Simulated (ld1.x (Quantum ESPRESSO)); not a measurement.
## PBE RRKJ dataset for neptunium (Np), scalar-relativistic all-electron reference.

The input file (ld1.x (Quantum ESPRESSO) 7.5):

```
&input
   title='Np', zed=93., rel=1, dft='PBE', iswitch=3,
   config='[Rn] 5f4 6d1 7s1 7p1',
   nld=4, rlderiv=4.20, eminld=-2.0, emaxld=5.0, deld=0.02
 /
 &inputp
   pseudotype=2, tm=.false., lloc=-1, rcloc=2.35,
   nlcc=.true., rcore=1.40,
   file_pseudopw='Np.UPF', file_wfcaegen='ae.wfc', file_wfcncgen='nc.wfc', file_beta='beta', file_chi='chi'
 /
4
7S  1  0   1.00   0.00  1.75  1.75  0.0
7P  2  1   1.00   0.00  3.85  3.85  0.0
6D  3  2   1.00   0.00  2.80  2.80  0.0
5F  4  3   4.00   0.00  1.45  1.45  0.0
 &test
   configts(1)='5f4 6d1 7s1 7p1'
 /
```

Command:

```bash
ld1.x < Np.in > Np.out
```

Resulting log (shortened: banner, matrices, multipoles, cross overlaps and the repeated all-electron block are left out):

```
[... start of the log left out ...]
     s(6S/6S) =  1.000000  <r> =   1.4358  <r2> =    2.3022  r(max) =   1.3230
     s(5D/5D) =  1.000000  <r> =   0.8615  <r2> =    0.8426  r(max) =   0.7826
     s(4F/4F) =  1.000000  <r> =   0.3473  <r2> =    0.1411  r(max) =   0.2808
     s(6P/6P) =  1.000000  <r> =   1.7767  <r2> =    3.5527  r(max) =   1.5760
     s(5F/5F) =  1.000000  <r> =   1.4012  <r2> =    2.4534  r(max) =   1.0176
     s(6D/6D) =  1.000000  <r> =   3.0974  <r2> =   11.4627  r(max) =   2.3219
     s(7S/7S) =  1.000000  <r> =   3.9133  <r2> =   17.3012  r(max) =   3.3784
     s(7P/7P) =  1.000000  <r> =   5.7460  <r2> =   37.6803  r(max) =   4.7942

     ------------------------ End of All-electron run ------------------------

     --------------------- Generating NC pseudopotential ---------------------

      Generating local potential from pseudized AE potential:
      Matching radius rcloc =   2.3500

      Local pseudo, rcloc= 2.322 Estimated cut-off energy=     4.66 Ry

      Computing core charge for nlcc:

       r > 1.41 : true rho core
       r < 1.41 : rho core = a sin(br)/r    a=   9.30  b=   1.68

      Integrated core pseudo-charge :  13.89
     Message from routine compute phi:
     negative determinant

      ld=  17.402899 f2ae -0.149157 faenor  0.047718
           0        1294        1293   101.23054170707820

 %%%%%%%%%%%%%%%%%%%%%%%%%%%%%%%%%%%%%%%%%%%%%%%%%%%%%%%%%%%%%%%%%%%%%%%%%%%%%%
     Error in routine compute_chi (1):
     n is too large
 %%%%%%%%%%%%%%%%%%%%%%%%%%%%%%%%%%%%%%%%%%%%%%%%%%%%%%%%%%%%%%%%%%%%%%%%%%%%%%

     stopping ...
```

The run stopped because the Bessel-function wave could not be built (negative determinant in compute_phi), and the routine for χ then failed on it.

The run took about 0.22 s on one core of a shared server CPU.
